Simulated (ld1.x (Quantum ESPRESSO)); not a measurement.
Building the PAW potential for Nb (LDA (PZ), scalar-relativistic).

| Property | Result |
| --- | --- |
| Element | Nb |
| Generator | ld1.x (Quantum ESPRESSO) 7.5 |
| Type | PAW |
| Functional | LDA (PZ) |
| Relativity | scalar-relativistic |
| Frozen core | [Ar] 3d10 |
| Valence charge | 13 |
| Reference configuration | 4s2 4p6 4d4 5s1 5p0 |
| Partial waves | 4s (bound): rcut 1.50, rcutus 1.80 bohr; 5s (bound): rcut 1.50, rcutus 1.80 bohr; 4p (bound): rcut 2.15, rcutus 2.55 bohr; 5p (bound, empty): rcut 2.15, rcutus 2.55 bohr; 4d (bound): rcut 1.40, rcutus 1.90 bohr; 4d channel at 0.3 Ry: rcut 1.40, rcutus 1.90 bohr |
| Local potential | all-electron potential smoothed inside 1.65 bohr (lloc = -1) |
| Core correction | Bessel-smoothed model core inside 1.10 bohr |
| Augmentation charge | PSQ, inside the norm-conserving radii |

All-electron outer shells of the reference configuration (LDA (PZ), scalar-relativistic, ld1.x):

```
shell  level (eV)  outermost node (bohr)  outermost maximum (bohr)
   3p     -346.48                   0.17                      0.39
   3d     -196.60                      –                      0.33
   4s      -58.46                   0.53                      1.02
   4p      -34.61                   0.54                      1.12
   5s       -4.20                   1.40                      3.04
   4d       -3.21                   0.55                      1.51
   5p       -1.22                   1.62                      4.21
```

What the tests gave:

* Configuration tests: test run stopped at test 1 of 9 (negative rho)
* Lowest eigenvalue of the overlap operator: -0.72 (p channel); it is negative, so in a basis up to 400 Ry S is not positive definite and the file is unfit for use
* Density cutoff estimated by the generator: 235 Ry

The ghost test of this file was not conclusive. Its overlap operator is not positive definite in a basis up to 400 Ry (lowest eigenvalue p -0.72), so the file is unfit for use: the generalised eigenproblem breaks down once the basis is large enough, and its test numbers describe a broken file.

Generation and tests took about 1.2 s on one core of a shared server CPU.
